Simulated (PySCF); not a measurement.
All of these have the formula C4H9FOSi. Theory: TDDFT B3LYP/def2-SVPD, vertical, gas phase, core orbitals frozen in the response (PySCF 2.14.0, density-fitted response routines). Geometries: PBE0-D3(BJ)/def2-SVP; one conformer of each isolated species. Triplets are in the Tamm–Dancoff approximation.

A. `CO[Si@@H]1CC[C@@H]1F`
B. `C1C[SiH](CCO1)F`
C. `FCO[C@@H]1CC[SiH2]1`
D. `C=C(O[SiH3])[C@H](C)F`

Lowest singlet levels (six at most, fewer where fewer were computed) with oscillator strengths:

1. 194 nm (f 0.037); 187 nm (f 0.015); 176 nm (f 0.022); 174 nm (f 0.022); 170 nm (f 0.044); 167 nm (f 0.011); T1 5.96 eV
2. 187 nm (f 0.006); 175 nm (f 0.001); 170 nm (f 0.000); 169 nm (f 0.008); 165 nm (f 0.026); 162 nm (f 0.015); T1 6.52 eV
3. 218 nm (f 0.002); 197 nm (f 0.018); 185 nm (f 0.175); 184 nm (f 0.022); 177 nm (f 0.027); 170 nm (f 0.040); T1 4.38 eV
4. 197 nm (f 0.003); 185 nm (f 0.014); 178 nm (f 0.030); 177 nm (f 0.022); 169 nm (f 0.033); 168 nm (f 0.002); T1 5.95 eV

Problem. Match each spectrum to its molecule.

Solution. 1 = C, 2 = B, 3 = D, 4 = A.
- A: S1 at 6.29 eV, HOMO→LUMO (96%); Löwdin shares by element: HOMO carbon 24% or more, oxygen 21%, silicon 14%, fluorine 14% (atoms not listed hold the other 27%); LUMO carbon 23% or more, silicon 22%, hydrogen 9% or more (atoms not listed hold the other 46%); HOMO -7.34 and LUMO 0.03 eV.
- B: S1 at 6.64 eV, HOMO→LUMO (98%); Löwdin shares by element: HOMO oxygen 54%, carbon 24% or more (atoms not listed hold the other 22%); LUMO silicon 24%, carbon 17% or more, fluorine 9% (atoms not listed hold the other 51%); HOMO -7.37 and LUMO 0.19 eV; point group Cs, 1 of its 6 listed states under f = 0.0005.
- C: S1 at 6.40 eV, HOMO→LUMO (93%); Löwdin shares by element: HOMO oxygen 31%, carbon 26% or more, silicon 16%, hydrogen 5% or more (atoms not listed hold the other 22%); LUMO silicon 30%, hydrogen 21% or more, carbon 11% or more (atoms not listed hold the other 38%); HOMO -7.19 and LUMO 0.09 eV.
- D: S1 at 5.69 eV, HOMO→LUMO (98%); Löwdin shares by element: HOMO carbon 65% or more, oxygen 19% (atoms not listed hold the other 16%); LUMO silicon 38%, hydrogen 23% or more, oxygen 11% (atoms not listed hold the other 28%); HOMO -6.82 and LUMO -0.21 eV.
A and C have S1 within 0.11 eV of each other; their strongest listed levels stand at 7.34 eV (f 0.033) and 7.30 eV (f 0.044).

Without π bonds the low states are Rydberg-like; a valence basis with one diffuse set may place them up to an eV too high.

Timing: 4 timed runs behind this (TDDFT B3LYP/def2-SVPD; inputs of 16 atoms) needed 3.3 to 7.7 min of wall time each, on one thread of Arm Neoverse N1 or Intel Xeon at 2.5 GHz. The hosts were shared, so the times are rough.
